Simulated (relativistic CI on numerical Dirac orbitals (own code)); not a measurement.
Rf LXXVI: sensitivity of the levels to the model

Base calculation: Dirac-Coulomb-Breit CI, separate exchange-only KLI orbitals for each configuration, model QED, unscaled Slater integrals.

Configurations in the expansion (outside the closed core [Ar]): 3d10 4s, 3d10 4p, 3d10 4d, 3d10 4f, 3d10 5s, 3d10 5p, 3d10 5d, 3d10 5f, 3d10 5g, 3d9 4s2, 3d9 4p2, 3d8 4s 4p2, 3d10 6s, 3d9 4p 4d, 3d10 6p, 3d9 4s 4p, 3d8 4s 4d2, 3d9 4p 4f, 3d10 6d, 3d10 6f, 3d9 4d2, 3d8 4s 4f2, 3d9 4d 4f, 3d10 7s, 3d9 4s 4d, 3d9 4f2, 3d9 4s 4f, 3d10 8s, 3d8 4s2 4p, 3d9 4s 5s, 3d8 4s2 4d, 3d8 4s2 4f, 3d9 4s 5p, 3d8 4s 4p 4d, 3d9 4s 5d, 3d9 4s 5f. Levels of other configurations are missing.

The lowest level and the first level of each name with at least 55 % of one term (blank where a level has no safe partner in the second run):

```tsv
Level	Base (eV)	Shift (eV)
3d10 4s 2S_1/2	0.00	0.00
3d10 4p 2P°_1/2	186.04	+0.02
3d10 4p 2P°_3/2	822.83	+0.02
3d10 4d 2D_3/2	1078.43	-0.17
3d10 4d 2D_5/2	1200.73	-0.17
3d10 4f 2F°_5/2	1463.19	-0.55
3d10 4f 2F°_7/2	1501.72	-0.55
3d10 5s 2S_1/2	2619.26	-0.66
3d10 5p 2P°_1/2	2709.44	-0.59
3d10 5p 2P°_3/2	3013.46	-0.61
3d10 5d 2D_3/2	3137.45	-0.69
3d10 5d 2D_5/2	3197.87	-0.69
3d10 5f 2F°_5/2	3315.94	-0.86
3d10 5f 2F°_7/2	3337.21	-0.86
3d10 5g 2G_7/2	3402.54	-1.08
3d10 5g 2G_9/2	3412.32	-1.07
3d9 4s2 2D_5/2	3453.21	-1.43
3d9 4s2 2D_3/2	3788.34	-1.09
3d10 6s 2S_1/2	3934.00	-0.81
3d9 4s 4p 4F°_3/2	3949.67	-1.17
3d10 6p 2P°_1/2	3984.34	-0.71
3d10 6p 2P°_3/2	4152.94	-0.77
```

At this charge energies of transitions that change n are usually good to better than 1 %, and those within a shell (Δn = 0) to a few per cent.

**Question.** One thing was changed in a second run, which moved the levels as shown. Which?
A. one mean potential for all configurations
B. valence Slater integrals scaled by 0.9
C. configuration mixing switched off
D. Breit term removed
E. QED terms removed

**Answer.** A. One mean potential for all configurations. One potential for all configurations removes the relaxation of the orbitals, which moves whole configurations and changes the integrals a little.

LS names give the leading component of a level, which can be under half, so a name can repeat, a term be missing and a line seem to break the LS rules.

Time and hardware: of two timed runs behind this, the shorter needed 2.5 s of wall time and the longer 3.1 s, on one thread (processor not recorded).
